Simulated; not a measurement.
Species: Sg4+. Configuration: [Rn] 5f14 6d2. Method: scalar-relativistic Kohn-Sham, PBEsol, spin-polarised, spherical densities, finite nucleus; open shells are filled with parallel spins first (spin-orbit coupling, left out, can overturn this in heavy ions); Fermi nuclear charge, rms radius 5.97 fm (estimated from 0.836 A^(1/3) + 0.57 fm); computed with a radial shooting solver on a logarithmic mesh with Libxc functionals.

Local quantities along the radius. ELF = 1/(1 + alpha^2) is the electron localisation function; alpha = (tau - tau_W)/tau_unif compares the Pauli kinetic energy density with that of the uniform gas (summed over spins); 4 pi r^2 rho is in e/bohr. tau is taken from the large components.

| r (bohr) | ELF | alpha | 4 pi r^2 rho |
|---|---|---|---|
| 0.000473 | 1.000 | 0.01208 | 20.56 |
| 0.0006411 | 1.000 | 0.01413 | 29.53 |
| 0.0008758 | 1.000 | 0.01712 | 42.07 |
| 0.001187 | 1.000 | 0.02138 | 58.16 |
| 0.001622 | 0.999 | 0.02816 | 78.88 |
| 0.002198 | 0.998 | 0.03908 | 102.5 |
| 0.002979 | 0.997 | 0.05846 | 127.2 |
| 0.004069 | 0.991 | 0.09756 | 149.2 |
| 0.005515 | 0.968 | 0.1804 | 161.2 |
| 0.007474 | 0.877 | 0.3740 | 159.5 |
| 0.01021 | 0.599 | 0.8179 | 146.4 |
| 0.01384 | 0.352 | 1.358 | 138.3 |
| 0.01891 | 0.413 | 1.192 | 156.0 |
| 0.02562 | 0.666 | 0.7083 | 196.3 |
| 0.03472 | 0.747 | 0.5826 | 217.9 |
| 0.04744 | 0.522 | 0.9571 | 190.8 |
| 0.06429 | 0.357 | 1.343 | 174.0 |
| 0.08713 | 0.626 | 0.7732 | 208.8 |
| 0.119 | 0.634 | 0.7602 | 195.2 |
| 0.1613 | 0.330 | 1.424 | 143.8 |
| 0.2204 | 0.630 | 0.7657 | 163.2 |
| 0.2987 | 0.636 | 0.7559 | 127.6 |
| 0.4048 | 0.289 | 1.569 | 66.37 |
| 0.553 | 0.620 | 0.7836 | 63.69 |
| 0.7495 | 0.555 | 0.8949 | 46.45 |
| 1.024 | 0.469 | 1.063 | 25.26 |
| 1.388 | 0.535 | 0.9332 | 12.58 |
| 1.881 | 0.378 | 1.284 | 4.240 |
| 2.569 | 0.116 | 2.765 | 0.8443 |
| 3.482 | 0.016 | 7.859 | 0.1031 |
| 4.719 | 0.001 | 43.38 | 0.005152 |

On this mesh the ELF has minima near r = 0.016, 0.064, 0.16, 0.40, 1.0 bohr, which separate the shells, and maxima near 0.035 (0.75), 0.10 (0.70), 0.26 (0.71), 0.64 (0.63), 1.4 (0.53).

Timing: the run behind this needed 0.35 s on one thread of Arm Neoverse V2. The host was shared, so the time is rough.
